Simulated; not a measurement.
The numbers below are computed, except where a source is named.
Q: These are the eigenvalues of the occupied orbitals of an atom or ion with whole-number occupations (Ry). Level of theory: non-relativistic Kohn-Sham, LB94 model potential, spin-polarised, spherical densities, point nucleus (a radial shooting solver on a logarithmic mesh with Libxc functionals).

orbital  eigenvalue
1s down   -8741.980
1s up     -8741.980
2s down   -1642.224
2s up     -1642.200
2p down   -1597.496
2p up     -1597.478
3s up     -513.5860
3s down   -513.3891
3p up     -491.3533
3p down   -491.1948
3d up     -449.7899
3d down   -449.7159
4s up     -215.5412
4s down   -215.0032
4p up     -204.9528
4p down   -204.4061
4d up     -185.3135
4d down   -184.7475
4f up     -158.6244
4f down   -158.0687

Which element is it, and in what charge state? The configuration may be excited. Open shells, if any, are filled with parallel spins first.

A: Z = 99, einsteinium, charge +43: Es43+ in [Kr] 4d10 4f10. The list shows which subshells hold electrons but not how many an open one holds; the 1s level, -4371 hartree, gives Z - s = 93.5 by -(Z - s)^2/2, which with screening narrows Z to a few neighbours, and the depths of the outer levels then fix element, charge and occupations together.

Cost: the calculation behind this took 0.21 s of wall time on one thread (processor not recorded).
